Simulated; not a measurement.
Harmonic frequencies (cm⁻¹) at PBE0-D4/def2-TZVP from the program: 77, 91, 105, 249, 256, 358, 422, 505, 511, 655, 688, 766, 795, 879, 899, 931, 938, 945, 1087, 1111, 1261, 1345, 1472, 1662, 2189, 2208, 2213, 2220, 2223, 2967, 3067, 3522, 3605.

Each molecule was computed in one conformer, which needn't be the lowest.

Which molecule is it?
A. `N[SiH2]C[SiH3]`
B. `CN([SiH3])[SiH3]`
C. `NC[SiH2][SiH3]`
D. `C[SiH2]N[SiH3]`

C.

Wall-clock times of runs on species here: PBE0-D4/def2-TZVP vibrational analysis (4 runs), 1.8 to 2.8 min each. They ran on 4 threads of various AMD EPYC, Arm Neoverse and Intel Xeon processors. Shared hosts; development build.
